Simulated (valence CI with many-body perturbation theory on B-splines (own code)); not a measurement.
**Which ion has this spectrum?**

A relativistic CI+MBPT calculation for an atom or ion with 83 electrons gives these levels (cm⁻¹):

| J | Parity | E | g |
| --- | --- | --- | --- |
| 3/2 | odd | 0.0 | 1.40 |
| 5/2 | odd | 59321 | 0.85 |
| 7/2 | odd | 72045 | 1.15 |
| 3/2 | odd | 91422 | 1.43 |
| 5/2 | odd | 101296 | 1.18 |
| 1/2 | odd | 115113 | 0.66 |
| 7/2 | odd | 148444 | 0.94 |
| 5/2 | odd | 150556 | 0.92 |
| 3/2 | odd | 155053 | 0.61 |
| 9/2 | odd | 157874 | 1.08 |
| 7/2 | odd | 158485 | 1.20 |
| 9/2 | odd | 161732 | 1.22 |
| 5/2 | odd | 163118 | 1.07 |
| 5/2 | odd | 164536 | 1.14 |

The energies are calculated, with errors of perhaps 300 cm⁻¹, more in some levels.

Question: Which is it?
A. Pu11+
B. Pa8+
C. U9+
D. Th7+

Answer: C. U9+, ground level (6s^2 6p1/2^2 6p3/2) J=3/2.

Time and hardware: the run behind this needed 13 min (wall time) on one thread of Intel Xeon at 2.3 GHz. The host was shared with other jobs, which can slow a run.
